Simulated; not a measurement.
As IV, configuration [Ar] 3d10 4s2. Method: scalar-relativistic Kohn-Sham, PBE, spin-unpolarised, spherical densities, finite nucleus; Fermi nuclear charge, rms radius 4.0968 fm; computed with a radial shooting solver on a logarithmic mesh with Libxc functionals.

Normalised radial functions P(r) = r R(r), r in bohr:

r             2p       4p
0.001736  0.0038   0.0005
0.002297  0.0064   0.0008
0.003039  0.0107   0.0013
0.003989  0.0176   0.0021
0.005278  0.0294   0.0036
0.006984  0.0491   0.0060
0.009241  0.0814   0.0099
0.01213   0.1318   0.0160
0.01605   0.2136   0.0260
0.02123   0.3401   0.0413
0.02787   0.5218   0.0630
0.03688   0.7848   0.0941
0.04879   1.1305   0.1338
0.06405   1.5273   0.1764
0.08474   1.9387   0.2132
0.1121    2.2424   0.2220
0.1484    2.3011   0.1760
0.1947    2.0385   0.0609
0.2577    1.4857  -0.1177
0.3409    0.8469  -0.2946
0.4475    0.3644  -0.3687
0.5921    0.1036  -0.2637
0.7834    0.0179   0.0229
1.028     0.0018   0.3818
1.361     0.0001   0.6858
1.8       0.0000   0.7873
2.382     0.0000   0.6450
3.126     0.0000   0.3804
4.137     0.0000   0.1446
5.473     0.0000   0.0318
7.184     0.0000   0.0038
9.505     0.0000   0.0002

2p: eigenvalue -1338.4 eV, 0 radial nodes, <r> = 0.177 bohr, 90 % of the charge inside 0.289 bohr. 4p (empty): eigenvalue -32.873 eV, 2 radial nodes at r = 0.216, 0.769 bohr, <r> = 2.02 bohr, 90 % of the charge inside 2.98 bohr.

Run time: the calculation behind this needed 3.3 s on one thread (processor not recorded).
